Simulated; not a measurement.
Consider the formal exchange of groups at the Se–Si bond: `C[Si]1([SeH])CO1` + `C[O][GeH3]` → `C[O][GeH2][SeH]` + `C[SiH]1CO1`.

Program: an electronic-structure code. Geometries: PBE0-D4/def2-TZVP. ΔE: electronic, gas phase. CCSD(T)/CBS adds triple-zeta CCSD(T) − MP2 to the extrapolated MP2 energy (def2 sets, frozen cores). DFT in def2-TZVPP. B3LYP here is the variant with VWN-RPA as its local correlation; programs differ in this. For Ge, Se outer-core shells are correlated without core-valence functions, which leaves a few kJ/mol of doubt a bond. Scalar relativity is left out up to krypton. Each species was taken in one conformer, which may not be the lowest.

| level | ΔE (kcal/mol) | difference from CCSD(T)/CBS |
| --- | --- | --- |
| PBE0-D4 | 0.8 | -0.3 |
| ωB97X-V | 0.7 | -0.4 |
| ωB97M-V | 0.7 | -0.4 |
| PBE | 0.3 | -0.8 |
| PBE0 | 0.5 | -0.6 |
| B3LYP | -0.3 | -1.4 |
| HF/def2-TZVPP | -0.3 | -1.4 |
| MP2/def2-TZVPP | 1.0 | -0.1 |
| SCS-MP2/def2-QZVPP | 1.0 | -0.1 |
| CCSD/CBS(def2) | 0.9 | -0.2 |
| CCSD(T)/CBS | 1.1 | 0 |

Largest T1 diagnostic among the species: 0.013.

In def2-TZVPP, CCSD(T) changes the Hartree–Fock value by +1.0 kcal/mol (the triples alone add +0.2 kcal/mol) and MP2 changes it by +1.4 kcal/mol.

CCSD(T)/CBS has its own doubt, a few kJ/mol and more with outer-core shells, so smaller differences from it don't rank the levels.

Wall-clock times of runs on species here (9 to 11 atoms): PBE0-D4/def2-TZVPP single point (4 runs), 1.7 to 16 s each on 2 to 4 threads; PBE0-D4/def2-TZVP vibrational analysis (2 runs), 64 s to 2.3 min each on 2 threads. They ran on various AMD EPYC, Arm Neoverse and Intel Xeon processors (where recorded). Some hosts were shared, and the program was a development build.
